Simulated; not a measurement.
All-electron atom: the chlorine ion Cl3+ in [Ne] 3s2 3p2.

Method: scalar-relativistic Kohn-Sham, LDA (Slater exchange, VWN5 correlation), spin-polarised, spherical densities, finite nucleus; open shells are filled with parallel spins first; Fermi nuclear charge, rms radius 3.3654 fm; computed with a radial shooting solver on a logarithmic mesh with Libxc functionals.

Energy parts (hartree):
part                       energy
total                  -457.30855
kinetic                 459.11774
electron-nucleus      -1069.88515
Hartree                 178.96853
exchange-correlation    -25.50966

Orbitals (lengths in bohr, moments of r in powers of bohr; <r^-3> diverges for s and p1/2; r(max) is where P^2 peaks):
[
 {"orbital": "1s up", "occ.": "1", "eigenvalue (hartree)": "-102.4755", "r(max)": "0.05963", "<r^-3>": "-", "<r>": "0.09121"},
 {"orbital": "1s down", "occ.": "1", "eigenvalue (hartree)": "-102.4569", "r(max)": "0.05962", "<r^-3>": "-", "<r>": "0.09120"},
 {"orbital": "2s up", "occ.": "1", "eigenvalue (hartree)": "-10.90299", "r(max)": "0.3624", "<r^-3>": "-", "<r>": "0.4452"},
 {"orbital": "2s down", "occ.": "1", "eigenvalue (hartree)": "-10.88241", "r(max)": "0.3625", "<r^-3>": "-", "<r>": "0.4447"},
 {"orbital": "2p up", "occ.": "3", "eigenvalue (hartree)": "-8.70388", "r(max)": "0.3007", "<r^-3>": "102.9", "<r>": "0.4065"},
 {"orbital": "2p down", "occ.": "3", "eigenvalue (hartree)": "-8.67849", "r(max)": "0.3009", "<r^-3>": "102.9", "<r>": "0.4060"},
 {"orbital": "3s up", "occ.": "1", "eigenvalue (hartree)": "-2.20480", "r(max)": "1.224", "<r^-3>": "-", "<r>": "1.392"},
 {"orbital": "3s down", "occ.": "1", "eigenvalue (hartree)": "-2.10078", "r(max)": "1.224", "<r^-3>": "-", "<r>": "1.401"},
 {"orbital": "3p up", "occ.": "2", "eigenvalue (hartree)": "-1.70193", "r(max)": "1.302", "<r^-3>": "11.53", "<r>": "1.507"},
 {"orbital": "3p down", "occ.": "0", "eigenvalue (hartree)": "-1.60271", "r(max)": "1.306", "<r^-3>": "11.29", "<r>": "1.527"},
 {"orbital": "3d up", "occ.": "0", "eigenvalue (hartree)": "-0.99534", "r(max)": "1.443", "<r^-3>": "0.7463", "<r>": "1.782"},
 {"orbital": "3d down", "occ.": "0", "eigenvalue (hartree)": "-0.91158", "r(max)": "1.476", "<r^-3>": "0.7080", "<r>": "1.854"},
 {"orbital": "4s up", "occ.": "0", "eigenvalue (hartree)": "-0.75719", "r(max)": "3.030", "<r^-3>": "-", "<r>": "3.220"},
 {"orbital": "4s down", "occ.": "0", "eigenvalue (hartree)": "-0.72987", "r(max)": "3.105", "<r^-3>": "-", "<r>": "3.308"},
 {"orbital": "4p up", "occ.": "0", "eigenvalue (hartree)": "-0.61323", "r(max)": "3.386", "<r^-3>": "2.795", "<r>": "3.605"},
 {"orbital": "4p down", "occ.": "0", "eigenvalue (hartree)": "-0.59192", "r(max)": "3.489", "<r^-3>": "2.632", "<r>": "3.714"},
 {"orbital": "4f up", "occ.": "0", "eigenvalue (hartree)": "-0.33032", "r(max)": "3.956", "<r^-3>": "0.02679", "<r>": "4.644"},
 {"orbital": "4f down", "occ.": "0", "eigenvalue (hartree)": "-0.31949", "r(max)": "4.230", "<r^-3>": "0.02190", "<r>": "4.906"}
]

The highest occupied level is 3p up at -46.312 eV. Spin moment in Bohr magnetons: 2. For comparison, the ionisation energy in NIST's Atomic Spectra Database is 53.2 eV (semi-empirical). In exact Kohn-Sham theory the highest level is minus the ionisation energy, but local and semilocal functionals leave it too shallow, through self-interaction and a potential that decays too fast; potentials with the right tail come closer. The density falls to 0.001 e/bohr^3 at r = 3.04 bohr. Summed over all electrons, <r^2> = 11.45 bohr^2, which gives a Langevin (diamagnetic) susceptibility term of -9.07 x 10^-6 cm^3/mol.

Time and hardware: the run behind this took 0.11 s (wall time) on one thread (processor not recorded).
